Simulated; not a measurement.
Someone proposes this structure and relaxes it. CH7ClSi2 (intended: SMILES C[Si@H]([SiH3])Cl), torsions set: H5-C1-Si2-Cl4 = -120 deg, Cl4-Si2-Si3-H9 = -120 deg.

```xyz
11

C     -1.0367    -1.2647    -0.3845
Si     0.0312     0.2098    -0.7948
Si     1.0511     0.9221     1.0589
Cl    -1.1648     1.7459    -1.5644
H     -0.9494    -1.4946     0.6972
H     -0.7009    -2.1401    -0.9773
H     -2.0938    -1.0348    -0.6300
H      1.0395    -0.1768    -1.7926
H      2.5074     0.8495     0.8698
H      0.6585     2.3134     1.3268
H      0.6577     0.0702     2.1909
```
Charge 0, spin multiplicity 1.

The numbers are results of PBE0/def2-TZVP, restricted, not measurements.

After 29 energy evaluations the energy has fallen by 6.44 kcal/mol and the intended bonds are there. The end point (C1): minimum. The set torsions now read -62, -178°.

Final geometry:
Distances (Å): C1–Si2 1.865, C1–H5 1.092, C1–H6 1.094, C1–H7 1.092, Si2–Si3 2.343, Si2–Cl4 2.073, Si2–H8 1.487, Si3–H9 1.490, Si3–H10 1.486, Si3–H11 1.488; angles (°): Si2–C1–H5 111.0, Si2–C1–H6 110.1, Si2–C1–H7 110.4, H5–C1–H6 108.4, H5–C1–H7 108.5, H6–C1–H7 108.4, C1–Si2–Si3 113.3, C1–Si2–Cl4 108.9, C1–Si2–H8 110.1, Si3–Si2–Cl4 107.5, Si3–Si2–H8 110.4, Cl4–Si2–H8 106.4, Si2–Si3–H9 110.0, Si2–Si3–H10 110.3, Si2–Si3–H11 109.9, H9–Si3–H10 108.8, H9–Si3–H11 108.6, H10–Si3–H11 109.2.

On the way the run lingered on a plateau 2.68 kcal/mol above its end. Bonds are judged by distance (1.2 times the sum of covalent radii, 1.32 for bridging hydrogen, 1.5 where pieces are held stiffly; atoms across a flat four-ring of two O, N, S or halogen bridges, and doubly bridged s-block atoms, are not joined).

The first relaxation and Hessian took roughly 10 core-minutes.
